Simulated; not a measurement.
Reactions of CH$_{2}$F$_{2}$SSi, SMILES `FC1S[SiH]1F`.

Computed with an electronic-structure code on PBE0-D4/def2-TZVP structures; ΔE is electronic, products minus reactants. CCSD(T)/CBS adds triple-zeta CCSD(T) − MP2 to the extrapolated MP2 energy (def2 sets, frozen cores). This one scheme is used for every species, atoms too. Open shells (•) are unrestricted, without spin–orbit coupling. Spin–orbit coupling would lower the free atoms: a little for C, F, S, Si. Each species was taken in one conformer, which may not be the lowest.

(1) Order these by ΔE at CCSD(T)/CBS, lowest first. (Best estimate.)
A. `F[C@H]1S[Si@@H]1F` + H₂ → `FC1[SiH2]S1` + H–F
B. `F[C@H]1S[Si@@H]1F` + H₂ → `F[SiH]1CS1` + H–F
C. `F[C@H]1S[Si@@H]1F` + H₂O → `O[C@@H]1S[Si@H]1F` + H–F
D. `F[C@H]1S[Si@@H]1F` + NH₃ → `N[Si@@H]1S[C@@H]1F` + H–F
E. `F[C@H]1S[Si@@H]1F` → C• + 2 F• + 2 H• + S• + Si•
F. `F[C@H]1S[Si@@H]1F` + H₂O → `O[Si@H]1S[C@H]1F` + H–F
G. `F[C@H]1S[Si@@H]1F` + CH₄ → `C[Si@H]1S[C@H]1F` + H–F

Largest T1 diagnostic: 0.014, for `FC1[SiH2]S1`.

Answers

(1) B (-122.2 kJ/mol), C (-12.6 kJ/mol), F (+28.0 kJ/mol), D (+66.2 kJ/mol), A (+111.3 kJ/mol), G (+125.7 kJ/mol), E (+2592.1 kJ/mol).

Wall-clock times of runs on species here: PBE0-D4/def2-TZVP vibrational analysis (10 runs), 0.15 s to 3.1 min each. They ran on 2 threads of various AMD EPYC, Arm Neoverse and Intel Xeon processors (where recorded). Some shared hosts; development build.
